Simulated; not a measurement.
Born–Oppenheimer molecular dynamics of C4H9AlO (15 atoms, charge 0, multiplicity 1). It goes on from the last frame of an earlier run, with new velocities.

Theory: RKS PBE0/STO-3G.

```yaml
ensemble: NVE (velocity Verlet)
time_step: 0.5 fs
steps_asked: 204
starting_velocities_drawn_for: 300 K
masses: H 2.014 u
seed: 211919
```

Frames 5 fs apart, positions in Å, forces in eV/Å.

Velocities at 20 fs (Å/ps):

```
C 3.19 -0.37 0.08
Al -1.21 -2.18 -0.68
C -6.53 -0.21 -4.50
C -0.19 -4.66 1.56
C 2.07 -0.76 3.72
O -1.23 0.30 -3.04
H 7.17 8.18 5.70
H 3.12 -1.97 16.08
H -0.44 9.12 -3.10
H 10.90 7.97 -11.39
H 3.25 11.37 -1.00
H -7.17 12.32 4.73
H -1.50 11.02 11.54
H 15.44 -6.50 16.98
H 3.99 11.01 -11.34
```

```xyz
15
Properties=species:S:1:pos:R:3:forces:R:3 time_fs=20 energy_less_start_eV=0.176 T=196
C 0.816 -3.055 0.013 -0.61 0.34 0.94
Al 0.919 -1.297 -0.727 1.16 -1.18 -0.95
C -0.166 0.011 0.004 0.29 0.58 -0.20
C -0.163 1.252 -0.471 -1.00 1.22 0.82
C -0.964 2.446 0.188 0.14 0.67 -3.59
O -1.500 2.224 1.477 0.90 -0.33 0.92
H -0.018 -3.620 -0.421 0.18 -0.09 -0.20
H 1.733 -3.621 -0.130 0.10 -0.29 -0.03
H 0.588 -3.035 1.105 0.35 0.02 -0.71
H 1.919 -1.062 -1.884 -0.76 0.13 0.74
H -0.767 -0.135 0.895 -0.43 -0.17 0.41
H 0.426 1.588 -1.333 0.05 -0.16 -0.18
H -1.833 2.713 -0.489 0.61 -0.34 0.44
H -0.258 3.324 0.079 -0.46 -0.24 0.61
H -0.597 2.005 1.905 -0.53 -0.16 0.97
15
Properties=species:S:1:pos:R:3:forces:R:3 time_fs=25 energy_less_start_eV=0.166 T=201
C 0.831 -3.051 0.022 0.51 0.20 -0.15
Al 0.919 -1.312 -0.735 1.03 -0.44 -0.94
C -0.195 0.010 -0.018 0.20 -0.53 0.86
C -0.175 1.248 -0.460 -0.74 2.34 -0.53
C -0.951 2.448 0.174 0.72 -0.03 -0.76
O -1.500 2.222 1.470 0.46 -0.42 0.84
H 0.008 -3.603 -0.416 -0.21 -0.47 -0.33
H 1.751 -3.644 -0.057 -0.25 0.04 -0.23
H 0.600 -2.988 1.071 -0.16 0.05 0.84
H 1.917 -1.019 -1.883 -0.78 -0.01 0.77
H -0.778 -0.094 0.912 -0.13 -0.34 -0.25
H 0.396 1.631 -1.321 0.09 -0.55 -0.13
H -1.810 2.754 -0.426 -0.25 0.15 -0.90
H -0.210 3.280 0.189 -0.23 0.27 -0.13
H -0.604 2.047 1.917 -0.25 -0.26 1.05
15
Properties=species:S:1:pos:R:3:forces:R:3 time_fs=30 energy_less_start_eV=0.131 T=222
C 0.850 -3.045 0.032 -0.71 -0.62 0.32
Al 0.926 -1.331 -0.751 -0.85 0.10 0.92
C -0.219 0.004 -0.026 0.24 1.10 0.32
C -0.200 1.282 -0.456 0.27 -1.19 -0.82
C -0.927 2.453 0.145 -0.44 0.67 2.08
O -1.492 2.215 1.475 -0.14 -0.41 0.30
H 0.024 -3.628 -0.439 0.56 0.28 0.44
H 1.748 -3.667 -0.009 0.07 0.09 -0.22
H 0.600 -2.938 1.101 -0.08 -0.19 -0.29
H 1.840 -0.972 -1.812 0.77 0.35 -1.01
H -0.809 -0.092 0.908 0.01 -0.36 -0.40
H 0.377 1.615 -1.328 0.17 -0.33 -0.23
H -1.797 2.804 -0.447 0.33 0.01 -0.36
H -0.191 3.266 0.285 0.04 0.52 -0.76
H -0.647 2.061 2.038 -0.24 -0.02 -0.29
15
Properties=species:S:1:pos:R:3:forces:R:3 time_fs=35 energy_less_start_eV=0.162 T=204
C 0.860 -3.048 0.048 0.16 -0.09 0.68
Al 0.928 -1.349 -0.760 -0.81 1.16 0.54
C -0.237 0.016 -0.029 0.73 0.62 -0.65
C -0.220 1.297 -0.468 0.87 -2.07 -0.65
C -0.909 2.471 0.152 -0.50 1.37 1.87
O -1.488 2.201 1.484 -1.17 -0.08 -0.36
H 0.083 -3.637 -0.425 -0.56 -0.29 -0.01
H 1.751 -3.678 0.014 0.25 0.21 -0.03
H 0.589 -2.910 1.111 0.00 -0.33 -0.43
H 1.831 -0.890 -1.833 0.35 -0.03 -0.45
H -0.844 -0.132 0.867 -0.23 -0.14 0.25
H 0.375 1.560 -1.358 -0.02 0.03 0.03
H -1.751 2.855 -0.507 0.66 -0.34 0.70
H -0.173 3.304 0.298 -0.17 -0.09 -0.67
H -0.710 2.071 2.135 0.43 0.07 -0.81
15
Properties=species:S:1:pos:R:3:forces:R:3 time_fs=40 energy_less_start_eV=0.213 T=174
C 0.872 -3.056 0.072 0.10 -0.38 -1.14
Al 0.923 -1.357 -0.765 0.09 1.94 -0.69
C -0.243 0.036 -0.041 0.15 -2.19 0.35
C -0.225 1.278 -0.493 0.32 1.04 0.18
C -0.899 2.510 0.195 0.99 -1.04 0.23
O -1.500 2.187 1.489 -0.89 0.35 -0.55
H 0.097 -3.668 -0.403 -0.10 0.02 0.08
H 1.780 -3.664 0.033 0.09 0.23 0.12
H 0.574 -2.917 1.093 -0.15 -0.13 0.97
H 1.859 -0.817 -1.902 -0.75 -0.80 0.94
H -0.893 -0.183 0.838 0.43 0.40 -0.32
H 0.374 1.509 -1.387 0.00 0.34 0.05
H -1.651 2.876 -0.505 -1.08 0.17 0.03
H -0.166 3.341 0.239 0.29 -0.01 0.25
H -0.727 2.089 2.143 0.50 0.05 -0.51
15
Properties=species:S:1:pos:R:3:forces:R:3 time_fs=45 energy_less_start_eV=0.243 T=156
C 0.883 -3.069 0.081 -0.89 0.30 0.47
Al 0.917 -1.349 -0.774 -0.47 0.86 0.23
C -0.243 0.021 -0.050 0.38 -0.89 -0.79
C -0.222 1.273 -0.513 0.06 0.79 1.31
C -0.874 2.534 0.238 -0.27 -1.14 -2.76
O -1.523 2.177 1.486 0.91 0.60 -0.01
H 0.097 -3.701 -0.374 0.43 0.12 0.05
H 1.822 -3.627 0.063 0.00 -0.04 0.03
H 0.554 -2.944 1.145 0.51 -0.15 -0.83
H 1.815 -0.828 -1.880 -0.13 -0.48 0.22
H -0.906 -0.196 0.789 -0.01 0.24 0.52
H 0.373 1.496 -1.410 0.05 0.44 0.08
H -1.646 2.905 -0.480 -0.26 -0.16 0.56
H -0.133 3.370 0.207 0.08 -0.32 0.88
H -0.696 2.111 2.091 -0.39 -0.17 0.03
15
Properties=species:S:1:pos:R:3:forces:R:3 time_fs=50 energy_less_start_eV=0.239 T=158
C 0.882 -3.075 0.095 0.63 0.90 -0.33
Al 0.907 -1.334 -0.780 -1.20 -1.08 1.65
C -0.239 -0.011 -0.072 -0.51 1.84 -0.41
C -0.218 1.282 -0.510 0.42 -0.72 0.85
C -0.854 2.535 0.235 -1.04 -0.93 -1.62
O -1.535 2.177 1.481 1.21 0.56 -0.49
H 0.135 -3.728 -0.345 -0.10 -0.39 -0.40
H 1.857 -3.589 0.095 -0.39 0.05 -0.18
H 0.581 -2.984 1.135 -0.01 0.20 0.37
H 1.765 -0.891 -1.844 1.03 0.23 -1.23
H -0.909 -0.178 0.787 0.28 0.03 0.13
H 0.374 1.533 -1.418 -0.18 0.19 0.47
H -1.680 2.923 -0.405 0.25 0.03 -0.15
H -0.090 3.362 0.271 -0.31 -0.51 0.48
H -0.696 2.113 2.048 -0.08 -0.37 0.85
15
Properties=species:S:1:pos:R:3:forces:R:3 time_fs=55 energy_less_start_eV=0.115 T=232
C 0.887 -3.067 0.103 -0.31 0.35 -0.50
Al 0.889 -1.327 -0.775 0.40 -1.16 -0.13
C -0.243 -0.011 -0.101 -0.89 1.64 0.88
C -0.206 1.281 -0.490 0.14 0.02 -0.23
C -0.851 2.516 0.203 -0.57 -0.93 1.57
O -1.529 2.184 1.471 0.83 0.01 0.02
H 0.176 -3.784 -0.352 0.33 0.38 0.07
H 1.861 -3.550 0.108 0.33 -0.14 -0.27
H 0.610 -3.004 1.155 -0.24 0.22 0.22
H 1.807 -0.942 -1.917 -0.21 -0.21 0.26
H -0.883 -0.156 0.800 0.35 -0.10 -0.36
H 0.362 1.592 -1.380 0.20 -0.10 -0.03
H -1.694 2.946 -0.349 0.05 0.27 -1.04
H -0.078 3.300 0.386 -0.10 -0.08 -0.44
H -0.716 2.074 2.087 -0.31 -0.17 -0.01
15
Properties=species:S:1:pos:R:3:forces:R:3 time_fs=60 energy_less_start_eV=0.236 T=160
C 0.891 -3.051 0.105 0.37 -0.06 0.81
Al 0.873 -1.330 -0.770 0.88 -0.53 -1.10
C -0.262 0.018 -0.116 0.60 -0.79 0.40
C -0.191 1.282 -0.475 -0.21 1.64 -1.13
C -0.862 2.482 0.196 -0.38 0.63 1.69
O -1.513 2.191 1.461 -1.13 -0.47 0.58
H 0.243 -3.806 -0.358 -0.22 0.26 0.00
H 1.889 -3.519 0.090 -0.09 0.29 -0.07
H 0.615 -3.000 1.189 0.03 0.04 -0.97
H 1.834 -1.012 -1.969 -0.89 -0.28 1.08
H -0.829 -0.146 0.789 -0.68 -0.19 0.59
H 0.371 1.639 -1.343 0.36 -0.29 -0.33
H -1.685 2.987 -0.397 0.95 -0.55 -0.06
H -0.078 3.228 0.453 0.16 0.32 -0.91
H -0.761 2.014 2.130 0.26 -0.01 -0.55
15
Properties=species:S:1:pos:R:3:forces:R:3 time_fs=65 energy_less_start_eV=0.143 T=215
C 0.901 -3.035 0.115 0.78 -0.03 -1.10
Al 0.863 -1.338 -0.773 -0.50 -0.42 0.34
C -0.272 0.036 -0.120 0.65 -0.87 0.84
C -0.180 1.310 -0.481 -0.23 -0.16 -0.66
C -0.877 2.460 0.220 1.62 1.38 0.18
O -1.512 2.192 1.459 -2.07 -0.49 0.94
H 0.288 -3.798 -0.364 -0.41 0.06 -0.10
H 1.912 -3.461 0.065 -0.01 0.18 0.21
H 0.616 -2.990 1.146 -0.29 0.00 0.95
H 1.772 -1.111 -1.917 0.24 0.20 -0.40
H -0.834 -0.153 0.820 -0.15 0.19 -0.54
H 0.416 1.654 -1.340 -0.01 -0.19 -0.03
H -1.586 2.976 -0.461 -0.21 -0.26 0.18
H -0.062 3.191 0.421 0.08 0.44 -0.41
H -0.778 1.950 2.115 0.52 -0.05 -0.39
15
Properties=species:S:1:pos:R:3:forces:R:3 time_fs=70 energy_less_start_eV=0.181 T=192
C 0.923 -3.020 0.112 -0.79 -0.11 0.42
Al 0.849 -1.349 -0.774 -1.04 0.01 0.86
C -0.268 0.039 -0.110 0.78 0.61 -0.21
C -0.174 1.333 -0.498 -0.08 -2.43 0.69
C -0.862 2.463 0.248 1.48 1.31 -1.56
O -1.539 2.186 1.471 -0.09 -0.36 0.59
H 0.292 -3.778 -0.379 0.15 0.19 0.07
H 1.941 -3.387 0.062 0.38 -0.34 0.25
H 0.595 -2.980 1.168 0.32 -0.09 -0.48
H 1.734 -1.188 -1.906 0.71 0.41 -1.11
H -0.866 -0.142 0.803 -0.10 0.19 -0.35
H 0.463 1.647 -1.342 -0.23 0.03 0.10
H -1.508 2.937 -0.504 -0.99 0.18 0.30
H -0.038 3.205 0.345 -0.10 0.38 0.55
H -0.747 1.882 2.052 -0.40 0.03 -0.13
15
Properties=species:S:1:pos:R:3:forces:R:3 time_fs=75 energy_less_start_eV=0.170 T=199
C 0.935 -3.008 0.114 0.45 -0.30 0.63
Al 0.828 -1.361 -0.769 0.57 0.62 -1.20
C -0.250 0.050 -0.103 0.33 -0.49 -0.36
C -0.168 1.316 -0.503 0.43 0.01 0.69
C -0.823 2.491 0.248 -1.12 0.35 -1.42
O -1.567 2.175 1.489 1.53 0.29 -1.42
H 0.306 -3.744 -0.390 0.15 -0.32 -0.09
H 1.993 -3.344 0.086 -0.77 -0.16 0.09
H 0.602 -2.979 1.159 0.16 -0.05 -0.13
H 1.758 -1.221 -1.998 -0.73 0.20 0.71
H -0.911 -0.111 0.750 -0.16 -0.06 0.28
H 0.483 1.641 -1.334 -0.19 -0.06 0.10
H -1.532 2.913 -0.508 -0.19 0.13 0.67
H -0.024 3.263 0.326 -0.16 0.10 0.69
H -0.751 1.813 1.982 -0.29 -0.24 0.75
```

Of the whole run (102 fs, mean temperature of the second half 203 K): The conserved energy stayed within 0.065 meV per atom of its start (net change 0.013 meV per atom), so the integration is sound. A run of 0.1 ps of so small a system gives no equilibrium averages. Limits of this set-up: minimal basis.

Time of the run: 9 min on 1 thread of Arm Neoverse V2, on a shared host, peak memory 0.11 GiB.
